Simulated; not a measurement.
The numbers below are computed, except where a source is named.
Q: All-electron atom: Ds in [Rn] 5f14 6d8 7s1 7d1 (a chosen configuration; the ground configuration is not known). Code: a radial shooting solver on a logarithmic mesh with Libxc functionals. Model: Dirac Kohn-Sham, PBE, spin-unpolarised, spherical densities, finite nucleus; open shells are shared between the two j in proportion to 2j + 1; Fermi nuclear charge, rms radius 6.05 fm (estimated from 0.836 A^(1/3) + 0.57 fm). Some entries of the table are withheld. Estimate them.

orbital  occ.  eigenvalue (hartree)  <1/r> (bohr^-1)
1s1/2       2             -6695.673            177.5
2s1/2       2             -1348.198            47.25
2p1/2       2             -1313.011            47.81
2p3/2       4             -953.4415            28.13
3s1/2       2             -359.2356            16.63
3p1/2       2             -341.9592            16.67
3p3/2       4             -255.4149            11.44
3d3/2       4                   (1)            11.34
3d5/2       6                   (2)            10.53
4s1/2       2             -101.4386            7.087
4p1/2       2             -93.01058            7.011
4p3/2       4             -68.54835            5.230
4d3/2       4             -55.37106            5.062
4d5/2       6             -51.34150            4.774
4f5/2       6             -34.02703            4.557
4f7/2       8             -32.85105            4.449
5s1/2       2             -25.77876            3.264
5p1/2       2                   (3)            3.162
5p3/2       4                   (4)            2.471
5d3/2       4              -9.72596            2.265
5d5/2       6              -8.74080            2.146
6s1/2       2              -4.56882            1.428
6p1/2       2              -3.27301              (5)
5f5/2       6                   (6)            1.751
5f7/2       8                   (7)            1.705
6p3/2       4              -1.92712              (8)
6d3/2     3.2              -0.50817           0.7362
7s1/2       1              -0.49330           0.5130
6d5/2     4.8              -0.41155           0.6789
7p1/2       0              -0.24688           0.4089
7p3/2       0              -0.14093           0.3002
7d3/2     0.4              -0.02709           0.1156
7d5/2     0.6              -0.02607           0.1120

A: 
(1) 3d3/2 eigenvalue (hartree): -228.1558
(2) 3d5/2 eigenvalue (hartree): -213.0206
(3) 5p1/2 eigenvalue (hartree): -22.05219
(4) 5p3/2 eigenvalue (hartree): -15.16888
(5) 6p1/2 <1/r> (bohr^-1): 1.313
(6) 5f5/2 eigenvalue (hartree): -2.39667
(7) 5f7/2 eigenvalue (hartree): -2.19976
(8) 6p3/2 <1/r> (bohr^-1): 1.013

Cost: the calculation behind this took 0.25 s of wall time on one thread (processor not recorded).
